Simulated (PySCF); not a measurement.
B(H)3(CO) anion (CH₃BO), SMILES B.[C-]#[O+] (of its parts, which are bonded in the computed structure), charge -1, multiplicity 2.

Geometry: B3LYP-D3(BJ)/def2-SVPD. The spin state was assumed, not searched. The isomer is the one that the SMILES or the coordinates give; other isomers of the formula were not compared.

All values below come from PBE0/def2-TZVPD run with PySCF.

Gas-phase values at a fixed geometry. A positive occupied level means that this level leaves the electron formally unbound; only the finite basis holds it.

The total energy comes out as -139.85745 hartree and the point group is Cs. The α spin, highest occupied and lowest empty level is 0.85 and 3.84 eV, the β spin, highest occupied and lowest empty level is -2.86 and 3.80 eV and the dipole moment about the centre of nuclear charge comes out as 2.42 D. The mean static polarisability is 57.5 bohr³ (8.51 Å³), the polarisability, principal values is 45.4, 59.3, 67.7 bohr³ and the ⟨S²⟩ is 0.754 (pure state 0.75).
